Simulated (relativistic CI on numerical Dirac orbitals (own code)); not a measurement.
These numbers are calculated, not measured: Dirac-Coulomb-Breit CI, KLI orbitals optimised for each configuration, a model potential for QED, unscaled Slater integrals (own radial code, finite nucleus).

The strongest absorption lines from the ground level of an ion, among the configurations computed and to levels below about 1480 eV (vacuum wavelength in Å, gf): 9.1096 (0.54), 15.453 (3.9), 15.598 (0.96), 16.194 (1.1), 28.907 (3.9), 30.902 (1.1), 31.579 (1.9), 32.777 (0.62).

(1) Which ion is it?
A. Md62+
B. Md64+
C. Cm59+
D. Md66+

Results:

(1) B. Md64+ has 37 electrons and the ground level 4s²4p⁶4d ²D3/2; the strongest line goes to 4s²4p⁵4d² ²D°3/2. The pattern of lines fixes the number of electrons, and along that sequence the line energies rise steadily with the charge (about as its square where n changes within one kind of shell, about linearly where n is kept but much faster in heavy ions where fine structure, which grows about as Z⁴, sets the gap, and irregularly where shells cross), which fixes Z. Configurations outside the model, such as inner-shell arrays, can give stronger lines. At this charge energies of transitions that change n are usually good to better than 1 %, and those within a shell (Δn = 0) to a few per cent.

LS names give the leading component of a level, which can be under half, so a name can repeat, a term be missing and a line seem to break the LS rules.

Cost: the run behind this needed 1.7 s on one thread of Arm Neoverse V2. The host was shared with other jobs.
